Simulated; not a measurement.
Mt, 109 electrons, occupied as [Rn] 5f14 6d7 7s2 (a chosen configuration; the ground configuration is not known). Calculated with a radial shooting solver on a logarithmic mesh with Libxc functionals: scalar-relativistic Kohn-Sham, PBE, spin-polarised, spherical densities, point nucleus; open shells are filled with parallel spins first (spin-orbit coupling, left out, can overturn this in heavy ions).

Radial electron density D(r) = 4 pi r^2 rho(r):

r (bohr)  D(r) (e/bohr)   spin D(r)
0.000862          51.70   0.0000106
0.001187          70.63   0.0000129
0.001622          93.19   0.0000132
0.002216          118.5  0.00000768
0.003027          143.5  -0.0000127
0.004135          162.8  -0.0000667
0.005649          170.0   -0.000188
0.00778           162.0   -0.000426
0.01063           146.7   -0.000739
0.01452           144.9   -0.000692
0.01984           174.2     0.00158
0.0271            216.9      0.0113
0.03702           221.1      0.0372
0.05099           184.5      0.0813
0.06965           192.5       0.102
0.09516           224.8      0.0410
0.13              176.3     -0.0105
0.1776            155.6       0.121
0.2426            168.5       0.130
0.3341            93.21     0.00815
0.4565            68.42       0.340
0.6236            62.28       0.148
0.852             35.47      0.0753
1.164             19.29        1.34
1.603             9.605        2.01
2.19              4.528        1.29
2.992             1.813       0.431
4.087            0.4621      0.0665
5.583           0.06243     0.00204
7.628          0.003588   -0.000381

D(r) has 5 maxima, at r = 0.00560, 0.0323, 0.0944, 0.222, 0.515 bohr, and minima at 0.0128, 0.0575, 0.161, 0.428 bohr, inside which lie 1.78, 10.52, 30.32, 62.85 electrons.

Cost: the run behind this took 0.41 s on one thread (processor not recorded).
